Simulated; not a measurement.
Reactions of C₂H₄SeSi, SMILES `C#C[Se][SiH3]`.

Gas-phase electronic energies from the program, PBE0-D4/def2-TZVP geometries. CBS: MP2 limit from def2 TZ/QZ plus the TZ coupled-cluster correction, frozen cores. This one scheme is used for every species. Functionals use def2-TZVPP. For Ge, Se outer-core shells are correlated without core-valence functions, which leaves a few kJ/mol of doubt a bond. Scalar relativity is left out up to krypton. Each species was taken in one conformer, which may not be the lowest.

```
                                                                         reaction  CCSD(T)/CBS(def2) (kJ/mol)
`C#C[Se][SiH3]` + `[OH][GeH2][O][SiH3]` → `[SiH3][O][GeH2][O][SiH3]` + `C#C[SeH]`                           ?
              `C#C[Se][SiH3]` + `CC(F)[SiH2]N` → `N[SiH2][Se][SiH3]` + `C#CC(C)F`                        -115
                    `C#C[Se][SiH3]` + `C[SiH3]` → `[SiH3]C[Se][SiH3]` + acetylene                          11
                                          `C#C[Se][SiH3]` → `C#C[SeH]` + `[SiH2]`                         301
                         `C#C[Se][SiH3]` + silanol → `O[SiH2][SiH3]` + `C#C[SeH]`                          72
                    `C#C[Se][SiH3]` + `NCN[SiH3]` → `NC[Se][SiH3]` + `C#CN[SiH3]`                           ?
                                      `C#C[Se][SiH3]` + `BF` → `C#C[Se]BF` + SiH₄                         -10
                                              `C#C[Se][SiH3]` → `C=C1[SiH2][Se]1`                         -72
```

Fill in the missing values. (Best estimate.)

The calculation gave: `C#C[Se][SiH3]` + `[OH][GeH2][O][SiH3]` → `[SiH3][O][GeH2][O][SiH3]` + `C#C[SeH]`: -35.5 kJ/mol; `C#C[Se][SiH3]` + `NCN[SiH3]` → `NC[Se][SiH3]` + `C#CN[SiH3]`: -4.1 kJ/mol.

Largest T1 diagnostic: 0.014, for `[SiH2]`.

Wall-clock times of runs on species here (3 to 13 atoms): PBE0-D4/def2-TZVPP single point (20 runs), 0.25 to 6 s each on 2 to 8 threads; CCSD(T)/def2-TZVPP single point (20 runs), 0.35 s to 4.6 min each on 2 to 8 threads, plus one NVIDIA H100 GPU for one of the runs. They ran on various AMD EPYC, Arm Neoverse and Intel Xeon processors (where recorded). Some hosts and some GPUs were shared, so the times are rough. The program was a development build.
